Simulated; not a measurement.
Results at the PBE0-D4/def2-TZVP geometry: LUMO energy (B3LYP/def2-TZVPP) -0.42 eV; LUMO energy (PBE0/def2-TZVPP) -0.18 eV; HOMO energy (PBE0/def2-TZVPP) -7.74 eV.

Each molecule was computed in one conformer, which needn't be the lowest.

(1) Which molecule gave them?
A. `[CH3][GeH2][B](O)O`
B. `C1=COCO1`
C. `C=C1[SiH2][Se]1`
D. `C[BH][GeH2][Cl]`

## Answers

(1) A. The others give `C1=COCO1`: 0.47, 0.76, -5.93; `C=C1[SiH2][Se]1`: -1.03, -0.83, -6.46; `C[BH][GeH2][Cl]`: -2.32, -2.12, -7.91.

B3LYP here is the variant with VWN-RPA as its local correlation; programs differ in this.

Wall-clock times of runs on species here: PBE0-D4/def2-TZVP vibrational analysis (3 runs), 2.4 to 3.5 min each. They ran on 2 to 4 threads of Arm Neoverse V1 or Arm Neoverse V2. Shared hosts; development build.
